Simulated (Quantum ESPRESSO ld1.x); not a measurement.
ld1.x (Quantum ESPRESSO 7.5) input

```
 &input
    zed=84.0,
    iswitch=1,
    rel=2,
    dft='BLYP',
    config='[Ar] 3d10 4s1 4p0 5s0',
    rel_dist='average',
    verbosity='high',
    lsmall=.true.,
    prefix='ld1',
    max_out_wfc=37,
    file_charge='ld1.rho',
 /
```

Command: `OMP_NUM_THREADS=1 ld1.x < ld1.in > ld1.out`

It prints, in part:

```
     Program LD1 v.7.5 starts

     --------------------------- All-electron run ----------------------------

     dirac relativistic calculation

     atomic number is 84.00
     dft =BLYP   lsd =0 sic =0 latt =0  beta=0.20 tr2=1.0E-14
     Exchange-correlation= BLYP
                           (   1   3   1   3   0   0   0)
     mesh =2131 r(mesh) = 100.40211 a.u. xmin = -8.00 dx = 0.00800
     1 Ry =  13.60569312 eV, c = 137.03599908

     n l j   nl                  e(Ry)          e(Ha)          e(eV)
     Spin orbit split results
     1 0 0.5 1S 1( 2.00)   -7080.365791584   -3540.182895792 -96333.2841588
     2 0 0.5 2S 1( 2.00)   -1464.943920235    -732.471960117 -19931.5774211
     2 1 0.5 2P 1( 2.00)   -1418.209471445    -709.104735722 -19295.7228526
     2 1 1.5 2P 1( 4.00)   -1236.576667922    -618.288333961 -16824.4826668
     3 0 0.5 3S 1( 2.00)    -517.801119102    -258.900559551  -7045.0431252
     3 1 0.5 3P 1( 2.00)    -497.331622367    -248.665811183  -6766.5414343
     3 1 1.5 3P 1( 4.00)    -454.566481996    -227.283240998  -6184.6920580
     3 2 1.5 3D 1( 4.00)    -422.346758000    -211.173379000  -5746.3203808
     3 2 2.5 3D 1( 6.00)    -413.145976857    -206.572988428  -5621.1373761
     4 0 0.5 4S 1( 1.00)    -257.546564295    -128.773282148  -3504.0995187
     4 1 0.5 4P 1( 0.00)    -248.672661518    -124.336330759  -3383.3639207
     4 1 1.5 4P 1( 0.00)    -233.693413144    -116.846706572  -3179.5608641
     5 0 0.5 5S 1( 0.00)    -155.056604863     -77.528302432  -2109.6525825
     Averaged results
     1 0     1S 1( 2.00)   -7080.365791584   -3540.182895792 -96333.2841588
     2 0     2S 1( 2.00)   -1464.943920235    -732.471960117 -19931.5774211
     2 1     2P 1( 6.00)   -1297.120935763    -648.560467881 -17648.2293954
     3 0     3S 1( 2.00)    -517.801119102    -258.900559551  -7045.0431252
     3 1     3P 1( 6.00)    -468.821528786    -234.410764393  -6378.6418501
     3 2     3D 1(10.00)    -416.826289314    -208.413144657  -5671.2105780
     4 0     4S 1( 1.00)    -257.546564295    -128.773282148  -3504.0995187
     4 1     4P 1( 0.00)    -238.686495935    -119.343247968  -3247.4952163
     5 0     5S 1( 0.00)    -155.056604863     -77.528302432  -2109.6525825

     final scf error:  4.2E-16 reached in  19 iterations

     Etot =  -39673.994208 Ry,  -19836.997104 Ha, -539792.190151 eV

     Ekin =   47312.527176 Ry,   23656.263588 Ha,  643719.725630 eV
     Encl =  -93111.704421 Ry,  -46555.852210 Ha,-1266849.276506 eV
     Eh   =    6698.535145 Ry,    3349.267572 Ha,   91138.213556 eV
     Exc  =    -573.352108 Ry,    -286.676054 Ha,   -7800.852831 eV
```

Run on one thread of a shared host, so times are rough (Intel(R) Xeon(R) Processor @ 2.60GHz): 0.49 s of CPU time, 0.99 s wall, 19 iterations on 2131 mesh points.
